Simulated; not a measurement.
Effect of the nuclear size on neutral seaborgium, [Rn] 5f14 6d4 7s2. Calculated with a radial shooting solver on a logarithmic mesh with Libxc functionals: Dirac Kohn-Sham, relativistic LDA (MacDonald-Vosko exchange, VWN5 correlation), spin-unpolarised, spherical densities, finite nucleus; open shells are shared between the two j in proportion to 2j + 1; Fermi nuclear charge, rms radius 5.97 fm. The rms radius is varied about that value; shifts are against it.

rms radius (fm)  total energy shift (eV)  density at nucleus (e/bohr^3)  1s1/2 shift (meV)  2s1/2 shift (meV)  6s1/2 shift (meV)  6p1/2 shift (meV)  7s1/2 shift (meV)  6d5/2 shift (meV)  7p1/2 (empty) shift (meV)
4.8866                              -483                      2.357e+07            -176000             -34800               -143              -9.33              -12.1               5.89                       1.45
5.716                               -114                      2.079e+07             -41500              -8210              -33.6              -2.22              -2.84               1.39                      0.340
5.9666                                 0                      2.009e+07              0.000              0.000              0.000              0.000              0.000              0.000                      0.000
6.3902                               195                      1.901e+07              71100              14000               57.4               3.81               4.85              -2.37                     -0.581
6.975                                468                      1.772e+07             171000              33700                138               9.20               11.6              -5.70                      -1.39

Slopes of the eigenvalues against <r^2> in GHz/fm^2, as finite differences over the two radii next to the reference (eigenvalue slopes, not the field-shift constants of lines): 1s1/2 3340000, 2s1/2 659000, 6s1/2 2690, 6p1/2 178, 7s1/2 228, 6d5/2 -111, 7p1/2 (empty) -27.3.

Timing: 5 timed runs behind this needed 0.16 s of wall time each, on one thread (processor not recorded).
